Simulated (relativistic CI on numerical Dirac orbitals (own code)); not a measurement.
Electric-dipole lines of No⁶⁺

These numbers are calculated, not measured: Dirac-Coulomb-Breit CI, separate exchange-only KLI orbitals for each configuration, model QED, unscaled Slater integrals (own radial code, finite nucleus).

Configuration list (outside the closed core [Xe] 4f14): 5d10.5f10.6s2.6p6, 5d10.5f12.6s2.6p4, 5d10.5f11.6s2.6p5, 5d10.5f9.6s2.6p6.6d, 5d10.5f9.6s2.6p6.7s, 5d10.5f10.6s2.6p5.7s, 5d10.5f9.6s2.6p6.7p, 5d10.5f10.6s.6p6.6d, 5d10.5f12.6p6, 5d10.5f12.6s.6p5, 5d10.5f11.6s.6p6, 5d10.5f9.6s2.6p6.8s, 5d10.5f9.6s2.6p6.8p, 5d10.5f9.6s2.6p6.9s, 5d9.5f11.6s2.6p6, 5d10.5f11.6p6.7s. Levels of other configurations are missing.

```csv
λ vac (Å),Lower,Upper,A (s⁻¹),log gf,S velocity/length
412.88,5d10.5f10.6s2.6p6 5I_8 [1],5d10.5f9.6s2.6p6.6d 5K°_9 [389],1.42e+08,-1.16,0.97
416.66,5d10.5f10.6s2.6p6 5I_8 [1],5d10.5f9.6s2.6p6.6d 5I°_7 [380],5.55e+08,-0.66,0.79
425.86,5d10.5f10.6s2.6p6 5I_8 [1],5d10.5f9.6s2.6p6.6d 5I°_8 [359],2.03e+08,-1.03,0.87
434.26,5d10.5f10.6s2.6p6 5I_8 [1],5d10.5f9.6s2.6p6.6d 5I°_8 [345],2.83e+08,-0.87,0.89
434.49,5d10.5f10.6s2.6p6 5I_8 [1],5d10.5f9.6s2.6p6.6d 7H°_7 [343],1.21e+08,-1.29,0.92
440.42,5d10.5f10.6s2.6p6 5I_8 [1],5d10.5f9.6s2.6p6.6d 5K°_9 [336],5.49e+07,-1.52,0.70
441.41,5d10.5f10.6s2.6p6 3G_5 [2],5d10.5f9.6s2.6p6.6d 5F°_5 [383],4.71e+08,-0.82,0.90
442.68,5d10.5f10.6s2.6p6 5I_7 [3],5d10.5f9.6s2.6p6.6d 5H°_7 [393],1.05e+08,-1.33,0.89
442.92,5d10.5f10.6s2.6p6 5I_7 [3],5d10.5f9.6s2.6p6.6d 5G°_6 [390],1.17e+08,-1.35,0.91
444.61,5d10.5f10.6s2.6p6 3D_2 [4],5d10.5f9.6s2.6p6.6d 5D°_3 [391],1.85e+08,-1.42,0.94
445.03,5d10.5f10.6s2.6p6 5I_8 [1],5d10.5f9.6s2.6p6.6d 7H°_8 [327],3.29e+08,-0.78,0.88
447.48,5d10.5f10.6s2.6p6 5I_7 [3],5d10.5f9.6s2.6p6.6d 5I°_7 [380],2.30e+08,-0.98,0.93
447.77,5d10.5f10.6s2.6p6 3G_5 [2],5d10.5f9.6s2.6p6.6d 5G°_6 [366],1.27e+08,-1.30,0.98
448.52,5d10.5f10.6s2.6p6 5I_6 [5],5d10.5f9.6s2.6p6.6d 5G°_6 [390],2.26e+08,-1.05,0.86
454.51,5d10.5f10.6s2.6p6 3G_5 [2],5d10.5f9.6s2.6p6.6d 5G°_6 [357],3.01e+08,-0.92,1.05
455.46,5d10.5f10.6s2.6p6 5F_4 [6],5d10.5f9.6s2.6p6.6d 5F°_5 [400],1.39e+08,-1.32,1.05
459.75,5d10.5f10.6s2.6p6 5F_4 [6],5d10.5f9.6s2.6p6.6d 5G°_5 [388],3.04e+08,-0.97,1.04
459.92,5d10.5f10.6s2.6p6 3G_5 [2],5d10.5f9.6s2.6p6.6d 7F°_6 [350],9.25e+07,-1.42,1.03
461.09,5d10.5f10.6s2.6p6 5I_6 [5],5d10.5f9.6s2.6p6.6d 5H°_7 [361],1.01e+08,-1.32,1.12
465.02,5d10.5f10.6s2.6p6 5I_6 [5],5d10.5f9.6s2.6p6.6d 5G°_6 [357],9.43e+07,-1.40,1.17
```

Terms are leading LS components. Brackets give the number of a level in order of energy, since labels repeat. The list gives strong lines, with weight on those to low levels, among the lowest 400 of 9799 levels, so that lines to higher ones, which can be the strongest, are missing. Levels whose partners in the same complex of configurations lie outside the list can be far off, and so can their lines. Rates are taken at the computed energies, electric ones in the length gauge. A velocity-to-length ratio far from 1 marks an uncertain rate.

At this charge configurations can still be misplaced by up to about 7 % of their energy. Terms inside the open d or f shell come out 10 to 20 % too wide with unscaled integrals. Levels and lines within the n = 5 or 6 shells can be off by up to 10 % or somewhat more, and those that change n by about 2 %, since core polarisation is missing. Levels that differ in their count of f electrons can be misplaced by several ten thousand cm⁻¹, since the correlation energy of f electrons is missing or only estimated; rates across such gaps can be off by orders of magnitude.

LS names give the leading component of a level, which can be under half, so a name can repeat, a term be missing and a line seem to break the LS rules.

Timing: the run behind this took 18 s of wall time on one thread (processor not recorded).
